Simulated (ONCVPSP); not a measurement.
**PBEsol ONCV dataset for Ta (Z = 73), fully relativistic all-electron reference.**

Ta (Z = 73), optimised norm-conserving Vanderbilt (ONCV), made with ONCVPSP 4.0.1 (PBEsol, fully relativistic). Core [Kr] 4d10, reference 4f13.5 5s2 5p6 5d3.5 6s2. Waves: 5s+6s: rc 2.15 bohr, ncon 3, nbas 7, qcut 6.3 1/bohr, 2 projectors; 5p: rc 1.40 bohr, ncon 4, nbas 7, qcut 6.1 1/bohr, 2 projectors, debl 3.2 Ha; 5d: rc 2.75 bohr, ncon 5, nbas 10, qcut 5.5 1/bohr, 3 projectors, debl 2.2 Ha; 4f: rc 0.90 bohr, ncon 4, nbas 8, qcut 18.1 1/bohr, 2 projectors, debl 1.9 Ha. Local part: polynomial inside 0.70 bohr (lpopt 5, dvloc0 -1 Ha). Core correction: none.

Open shells are filled in proportion to 2j + 1.

All-electron outer shells of the reference configuration (PBEsol, scalar-relativistic, ld1.x):

```csv
shell,level (eV),outermost node (bohr),outermost maximum (bohr)
4d,-226.64,0.22,0.46
5s,-75.04,0.54,0.98
5p,-40.92,0.58,1.12
4f,-28.87,–,0.44
6s,-5.56,1.31,2.71
5d,-4.13,0.65,1.54
```

**Question.** Does the generator finish with these settings?

**Answer.** Yes, a potential is produced and its reference levels are reproduced.

**Question.** Estimate the cutoffs (Ha) at which the residual kinetic energy of the hardest occupied pseudo-wave falls to 1 and 0.1 mHa per electron.

**Answer.** 150 Ha and 167 Ha.

**Question.** What does a ghost test show?

**Answer.** Ghosts flagged at negative energy: s at -438.0 eV, p3/2 at -61.6 eV, d5/2 at -144.2 eV, d3/2 at -8.5 eV, p1/2 at -2.34 eV; no localised positive-energy state flagged. A true bound ghost makes a file unfit for plane-wave use.

**Question.** Which valence shell sets the plane-wave cutoff?

**Answer.** 4f: 150 Ha for 1 mHa per electron, against 57 Ha for 5p.

4 of 4 tests not solved or not reliable.

The ONCVPSP run behind this needed 11 s of wall time on one thread (processor not recorded).
